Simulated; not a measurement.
Reactions of C₃H₆F₂ (`CC(C)(F)F`).

Isolated molecules relaxed with PBE0-D4/def2-TZVP; ΔE leaves out vibrations. CBS: MP2 limit from def2 TZ/QZ plus the TZ coupled-cluster correction, frozen cores. This one scheme is used for every species. DFT in def2-TZVPP. B3LYP here is the variant with VWN-RPA as its local correlation; programs differ in this. Elements past krypton have def2 core potentials. For Mo, Sc outer-core shells are correlated without core-valence functions, which leaves a few kJ/mol of doubt a bond. Scalar relativity is left out up to krypton. One conformer a species, not always the lowest.

```
                                                                        reaction  B3LYP-D4 (kJ/mol)  PBE-D4 (kJ/mol)  ωB97X-V (kJ/mol)
                                 `CC(C)(F)F` + `O[Si]Cl` → `CO[Si]Cl` + `CC(F)F`                 67               70                74
                                       `CC(C)(F)F` + `C=N` → `C=NC(C)(F)F` + CH₄                 -9              -10                -8
          `CC(C)(F)F` + `[NH2][Sc]([OH])[OH]` → `C[O][Sc]([NH2])[OH]` + `CC(F)F`                 68               69                75
                                       `CC(C)(F)F` + `CCCS` → `CCCSC` + `CC(F)F`                 27               25                31
                                               `CC(C)(F)F` + H₂ → `CC(C)F` + H–F                -43              -41               -38
                                   `CC(C)(F)F` + acetylene → `C#CC(C)(C)F` + H–F                 -1               -6                 4
                                          `CC(C)(F)F` + HCl → `CC(F)(F)Cl` + CH₄                 26               20                30
`CC(C)(F)F` + `C[N]=[Mo](=[O])([OH])[F]` → `C[N]=[Mo](=[O])([F])[O]C` + `CC(F)F`                 60               64                69
```

**Question.** Give the CCSD(T)/CBS values in the same order. (Best estimate.)

**Answer.** The program gave: 79, -4, 79, 31, -52, -10, 34, 72 kJ/mol.

Largest T1 diagnostic: 0.022, for `C[N]=[Mo](=[O])([OH])[F]`.

Wall times of runs on species here (2 to 15 atoms): PBE-D4/def2-TZVPP single point (20 runs), 0.1 to 11 s each on 2 to 8 threads, plus one NVIDIA H100 GPU for 2 of the runs; PBE0-D4/def2-TZVP vibrational analysis (18 runs), 0.15 s to 4.7 min each on 2 to 8 threads, plus one NVIDIA H100 GPU for 2 of the runs. They ran on various AMD EPYC, Arm Neoverse and Intel Xeon processors (where recorded). Some hosts and some GPUs were shared with other jobs. The program was a development build.
